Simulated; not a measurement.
Consider the redistribution: `[CH3][SnH2][NH][SiH3]` + `OB(Cl)O[SiH3]` → `[OH][SnH2][NH][SiH3]` + `CB(Cl)O[SiH3]`.

Computed with an electronic-structure code on PBE0-D4/def2-TZVP structures; ΔE is electronic, products minus reactants. CCSD(T)/CBS is the MP2 limit (def2-TZVPP, def2-QZVPP) plus CCSD(T) − MP2 in def2-TZVPP, frozen cores. def2 core potentials past Kr. For Sn outer-core shells are correlated without core-valence functions, which leaves a few kJ/mol of doubt a bond. One conformer a species, not always the lowest.

| species | CCSD(T)/CBS(def2) energy (Eh) |
| --- | --- |
| `[CH3][SnH2][NH][SiH3]` | -601.29183 |
| `OB(Cl)O[SiH3]` | -926.59502 |
| `[OH][SnH2][NH][SiH3]` | -637.22589 |
| `CB(Cl)O[SiH3]` | -890.63314 |

**Question.** Work out ΔE.

**Answer.** ΔE = (-637.22589) + (-890.63314) − (-601.29183) − (-926.59502) = 0.02782 Eh = +73.0 kJ/mol.

Largest T1 diagnostic among the species: 0.013.

In def2-TZVPP, CCSD(T) changes the Hartree–Fock value by −4.1 kJ/mol (the triples alone add −1.8 kJ/mol) and MP2 changes it by −4.2 kJ/mol. From PBE to PBE0 (25 % exact exchange), in def2-TZVPP and without D4, ΔE moves by +6.2 kJ/mol.

Wall times of runs on species here (9 to 13 atoms): PBE0-D4/def2-TZVPP single point (4 runs), 1.9 to 4.1 s each; CCSD(T)/def2-TZVPP single point (4 runs), 49 s to 5.6 min each. They ran on 4 threads of Arm Neoverse V1 or Intel Xeon Platinum 8375C (where recorded). Some hosts were shared with other jobs. The program was a development build.
